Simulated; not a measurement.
C₁₃H₃₀Si₁₃, a nanocrystal cut from zinc blende SiC (hydrogen-capped) was relaxed with PBE-D4 (def2-SVP) in these states: charge -1 doublet, neutral singlet. The geometries follow in no particular order.

Single mean-field runs in def2-SVP are fitted with def2-universal-jkfit.

A:

```xyz
56

Si   -1.6690   -0.2263    1.6867
Si   -3.0297    0.8605   -0.9433
Si   -2.3562    2.8227    1.3932
Si    0.6277    1.8806    1.2750
Si   -0.6895    2.9251   -1.2693
Si   -2.3462   -2.1688   -0.6675
Si   -1.0255   -3.2119    1.9806
Si    1.2474   -1.1736    1.6580
Si    0.6067   -3.1300   -0.6936
Si   -0.0213   -0.0319   -0.9359
Si    2.2548    1.9638   -1.3047
Si    2.9342   -1.0833   -1.0071
Si    3.5937    0.8838    1.3292
C    -2.8959    1.0602    0.9439
C    -2.2500   -1.9872    1.2192
C    -3.5824   -0.9071   -1.3609
C     0.0439    0.1050    0.9639
C    -1.3119    1.1793   -1.6681
C    -0.6584    3.1316    0.6179
C     2.3900    2.1373    0.5813
C     1.0294    3.2268   -2.0151
C    -0.6116   -1.8368   -1.3579
C     0.6724   -2.9365    1.1935
C     2.9815   -0.8548    0.8812
C     2.3341   -2.8360   -1.4216
C     1.7195    0.1893   -1.7020
H    -1.7124   -0.0339    3.1881
H    -4.0444    1.8574   -1.4725
H    -2.3011    2.9901    2.8971
H    -3.3826    3.8160    0.8839
H     0.7330    2.1452    2.7797
H    -1.6485    3.9577   -1.8656
H    -2.7856   -3.5734   -1.0401
H    -0.9669   -3.0684    3.4866
H    -1.4901   -4.6436    1.7309
H     1.4241   -1.0453    3.1565
H     0.1272   -4.5228   -1.0612
H     3.6245    2.2332   -1.9312
H     4.3299   -0.8699   -1.5640
H     3.6709    1.0440    2.8327
H     5.0006    1.0815    0.7993
H    -3.8981    0.8768    1.3967
H    -3.2629   -2.1550    1.6509
H    -4.5929   -1.0989   -0.9370
H    -3.6568   -1.0259   -2.4645
H    -1.3596    1.0344   -2.7723
H    -0.3265    4.1615    0.8839
H     2.7330    3.1638    0.8460
H     1.3703    4.2600   -1.7792
H     0.9887    3.1453   -3.1248
H    -0.6503   -1.9310   -2.4694
H     1.4007   -3.6712    1.6062
H     3.6906   -1.5985    1.3139
H     3.0474   -3.5874   -1.0163
H     2.3003   -2.9709   -2.5253
H     1.6500    0.0474   -2.8054
```

B:

Cartesian coordinates in Å:
```
Si 1.9027 -0.6055 -1.2942
Si -0.5400 -0.3597 -3.2143
Si 0.4346 -3.1810 -2.2698
Si 0.1721 -2.2668 0.7027
Si -2.2760 -2.0262 -1.2112
Si 0.9442 2.2077 -2.2332
Si 3.4009 1.9487 -0.3093
Si 1.6554 0.2987 1.6832
Si 0.6961 3.1145 0.7531
Si -0.7821 0.5396 -0.2289
Si -2.5236 -1.1213 1.7682
Si -1.0359 1.4519 2.7515
Si -0.0597 -1.3732 3.6838
C 0.9654 -1.4204 -2.7359
C 2.4555 1.1571 -1.7510
C 0.0306 1.3871 -3.6759
C 0.7492 -0.5168 0.2193
C -1.6763 -0.2888 -1.6930
C -0.7308 -3.0486 -0.7787
C -0.9793 -2.1402 2.2124
C -3.4146 -1.9203 0.2995
C -0.1885 2.2848 -0.7096
C 2.2133 2.0434 1.1671
C 0.4744 0.3742 3.1735
C -0.4617 3.1868 2.2511
C -1.9245 0.6183 1.2936
H 3.1166 -1.4380 -0.9526
H -1.2694 -0.9980 -4.3738
H 1.6402 -4.0207 -1.9235
H -0.2680 -3.8439 -3.4302
H 1.3733 -3.1115 1.0589
H -3.0028 -2.6620 -2.3737
H 1.3892 3.6004 -2.6161
H 4.6139 1.1221 0.0424
H 3.8808 3.3291 -0.6885
H 2.8676 -0.5269 2.0469
H 1.1412 4.5056 0.3648
H -3.4458 -1.0411 2.9629
H -1.9610 1.5279 3.9442
H 1.1449 -2.2078 4.0453
H -0.9587 -1.3165 4.8955
H 1.6560 -1.4767 -3.6085
H 3.1384 1.0878 -2.6286
H 0.6976 1.3411 -4.5646
H -0.8497 2.0044 -3.9601
H -2.5659 0.3339 -1.9460
H -1.0506 -4.0748 -0.4855
H -1.2980 -3.1710 2.4905
H -3.7610 -2.9392 0.5801
H -4.3198 -1.3269 0.0439
H -1.0872 2.8917 -0.9684
H 2.7518 2.5023 2.0278
H 1.0215 0.8415 4.0242
H 0.0609 3.6697 3.1058
H -1.3453 3.8178 2.0103
H -2.8125 1.2355 1.0223
```

Problem. Judge from the bond lengths which geometry belongs to which state (an estimate).

Solution. A is the charge -1 doublet (Si10–C22 1.945 Å, Si1–C14 1.927 Å, Si8–C24 1.927 Å); B is the neutral singlet (Si10–C22 1.905 Å, Si1–C14 1.903 Å, Si8–C24 1.903 Å).

At PBE-D4/def2-SVP the highest occupied level of the relaxed charge -1 doublet lies above zero (up to 1.54 eV). By energy differences it is unbound by 0.15 eV (each at its own geometry, against the charge 0 singlet, at PBE-D4/def2-SVP) and held by the finite basis.

Of two timed runs behind this (PBE-D4/def2-SVP relaxation; inputs of 56 atoms), the shorter needed 29 s of wall time and the longer 3.1 min, on one NVIDIA H100 GPU, with 2 threads of AMD EPYC 7R13. Launch command: `dft run in.yaml --threads 2 --pin off --events-out ev --progress --plain --max-ram 32768MiB --backend cuda --devices 0, --max-vram 18GiB`. The hosts and some GPUs were shared, and the program was a development build.
